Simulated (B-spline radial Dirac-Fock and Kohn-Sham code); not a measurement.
**Scattering functions of Os**

System: the free osmium atom in the configuration [Xe] 4f14 5d7 6s1 (an excited configuration).

The computed values come from a B-spline atomic structure program: configuration-average Dirac-Fock orbitals. f₀ is the Fourier transform of the spherical electron density, S the Waller-Hartree incoherent function, and s = sin θ/λ. The electron scattering factor follows from the Mott-Bethe formula f_e = 0.023934 Å⁻¹·(Z − f₀)/s².

| s (Å⁻¹) | f₀ | S | f_e (Å) |
| --- | --- | --- | --- |
| 0 | 76.000 | 0.000 | – |
| 0.05 | 74.869 | 1.448 | 10.827 |
| 0.1 | 71.989 | 4.372 | 9.599 |
| 0.15 | 68.293 | 7.236 | 8.198 |
| 0.2 | 64.406 | 9.855 | 6.938 |
| 0.25 | 60.607 | 12.341 | 5.895 |
| 0.3 | 57.006 | 14.737 | 5.051 |
| 0.35 | 53.646 | 17.052 | 4.368 |
| 0.4 | 50.537 | 19.284 | 3.809 |
| 0.45 | 47.671 | 21.418 | 3.348 |
| 0.5 | 45.031 | 23.432 | 2.965 |
| 0.6 | 40.331 | 27.045 | 2.371 |
| 0.7 | 36.254 | 30.127 | 1.941 |
| 0.8 | 32.670 | 32.810 | 1.620 |
| 0.9 | 29.508 | 35.231 | 1.374 |
| 1 | 26.738 | 37.468 | 1.179 |
| 1.1 | 24.345 | 39.558 | 1.022 |
| 1.2 | 22.311 | 41.521 | 0.892 |
| 1.4 | 19.188 | 45.133 | 0.694 |
| 1.6 | 17.035 | 48.379 | 0.551 |
| 1.8 | 15.482 | 51.253 | 0.447 |
| 2 | 14.239 | 53.734 | 0.370 |
| 2.5 | 11.543 | 58.404 | 0.247 |
| 3 | 9.141 | 61.587 | 0.178 |
| 3.5 | 7.288 | 63.954 | 0.134 |
| 4 | 6.058 | 65.817 | 0.105 |
| 5 | 4.785 | 68.560 | 0.068 |
| 6 | 4.038 | 70.445 | 0.048 |

f₀ starts at the number of electrons, 76, and has fallen to half at s ≈ 0.66 Å⁻¹. The sum of ⟨r²⟩ over the electrons is 64.29 bohr². It fixes the forward electron scattering factor, f_e(0) = (a₀/3)Σ⟨r²⟩ = 11.340 Å.
